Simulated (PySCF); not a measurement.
Stepwise substitution at one centre (B N(CH3)2-H). All species are isolated molecules in the gas phase. One relaxed conformer stands for each flexible species; it need not be the lowest. Strings in code marks are SMILES.

Calculation: B3LYP-D3(BJ)/def2-TZVP // PBE0-D4/def2-SVP (PySCF). All candidates: neutral, multiplicity 1. B3LYP has the VWN-RPA correlation part, as in Gaussian. 

HOMO: -9.70 eV
LUMO: -2.24 eV
HOMO–LUMO gap: 7.46 eV

Problem. Say which member has these values.
(A) `B`
(B) `CN(C)B(N(C)C)N(C)C`
(C) `BN(C)C` (H–B–N–C torsion 0°)
(D) `CN(C)BN(C)C` (C–N–B–N torsion -16°, N–B–N–C torsion -16°)

Solution. A, `B`. The others give `CN(C)B(N(C)C)N(C)C`: -5.66 eV, 0.50 eV, 6.16 eV; `CN(C)BN(C)C` (C–N–B–N torsion -16°, N–B–N–C torsion -16°): -5.69 eV, 0.69 eV, 6.38 eV; `BN(C)C` (H–B–N–C torsion 0°): -7.22 eV, -0.11 eV, 7.11 eV
